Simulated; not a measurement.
Stepwise reaction of `C[O][Sn]([SH])([Cl])[Cl]` with hydrogen, as a gas-phase model of exchange steps in deposition or etching. ΔE in kJ/mol.

Computed with an electronic-structure code on PBE0-D4/def2-TZVP structures; ΔE is electronic, products minus reactants. CCSD(T)/CBS adds triple-zeta CCSD(T) − MP2 to the extrapolated MP2 energy (def2 sets, frozen cores). This one scheme is used for every species. Functionals use def2-TZVPP. B3LYP here is the variant with VWN-RPA as its local correlation; programs differ in this. Elements past krypton have def2 core potentials. For Sn outer-core shells are correlated without core-valence functions, which leaves a few kJ/mol of doubt a bond. One conformer a species, not always the lowest.

| step | reaction | PBE-D4 | B3LYP-D4 | ωB97M-V | CCSD(T)/CBS |
| --- | --- | --- | --- | --- | --- |
| 2 | `C[O][SnH]([SH])[Cl]` + H₂ → `C[O][SnH2][SH]` + HCl | 87.7 | 88.5 | 84.9 | 89.1 |

(1) Give the row of step 1, `C[O][Sn]([SH])([Cl])[Cl]` + H₂ → `C[O][SnH]([SH])[Cl]` + HCl. (Estimate.)

(2) By hand: ΔE of the 2 steps together at CCSD(T)/CBS.

Results:

(1) The calculation gave: 
| step | reaction | PBE-D4 | B3LYP-D4 | ωB97M-V | CCSD(T)/CBS |
| --- | --- | --- | --- | --- | --- |
| 1 | `C[O][Sn]([SH])([Cl])[Cl]` + H₂ → `C[O][SnH]([SH])[Cl]` + HCl | 66.9 | 68.5 | 64.4 | 68.3 |

(2) (68.3) + (89.1) = 157.4 kJ/mol, or 78.7 kJ/mol a step.

In ΔE each step is higher than the one before. All are uphill at CCSD(T)/CBS. PBE-D4 differs from CCSD(T)/CBS by -1.4 to -1.4 kJ/mol a step. Isolated molecules leave out the surface, adducts and barriers. Largest T1 diagnostic: 0.013.

Wall-clock times of runs on species here (2 to 10 atoms): B97M-V/def2-TZVPP single point (3 runs), 0.15 to 5.5 s each on 2 to 4 threads; PBE0-D4/def2-TZVP relaxation (5 runs), 0.15 to 57 s each on 2 to 4 threads, plus one NVIDIA H100 GPU for 2 of the runs. The processor was AMD EPYC 7R13 (where recorded). Some hosts and some GPUs were shared with other jobs. The program was a development build.
